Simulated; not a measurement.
Q: Isoelectronic series with 87 electrons, each ion in its NIST ground configuration. Method: Dirac Kohn-Sham, PBEsol, spin-unpolarised, spherical densities, finite nucleus; open shells fill j = l - 1/2 first; Fermi nuclear charge, rms radius of each element as measured or else 0.836 A^(1/3) + 0.57 fm; computed with a radial shooting solver on a logarithmic mesh with Libxc functionals. Total energies (hartree) and orbital eigenvalues (eV) (* marks an orbital that is empty in some or all of the ions):

| ion | configuration | E (hartree) | 7s1/2* | 6p3/2* | 6p1/2* |
|---|---|---|---|---|---|
| Fr | [Rn] 7s1 | -24312.1751 | -2.1721 | -11.0396 | -15.6167 |
| Ac2+ | [Rn] 7s1 | -25766.3613 | -14.6421 | -32.0201 | -38.9621 |
| Pa4+ | [Rn] 5f1 | -27277.2020 | -29.5971 | -54.2343 | -63.4105 |
| Np6+ | [Rn] 5f1 | -28846.1805 | -50.2038 | -84.6096 | -97.0114 |
| Bk10+ | [Hg] 5f5 6p2 | -32166.3321 | -98.1464 | -149.2568 | -168.1523 |
| Es12+ | [Hg] 5f5 6p2 | -33922.7088 | -128.0959 | -190.2693 | -214.0002 |
| Md14+ | [Hg] 5f6 6p1 | -35745.4478 | -160.4146 | -233.2318 | -262.1606 |
| Lr16+ | [Hg] 5f7 | -37637.7326 | -195.6543 | -279.5037 | -314.3848 |

Estimate the row of Am8+ ([Hg] 5f3 6p4).

A: E (hartree) -30474.0365; 7s1/2* -72.9273; 6p3/2* -115.6204; 6p1/2* -131.0533.

Timing: 9 timed runs behind this needed 0.24 to 0.26 s of wall time each (median 0.26 s), on one thread (processor not recorded).
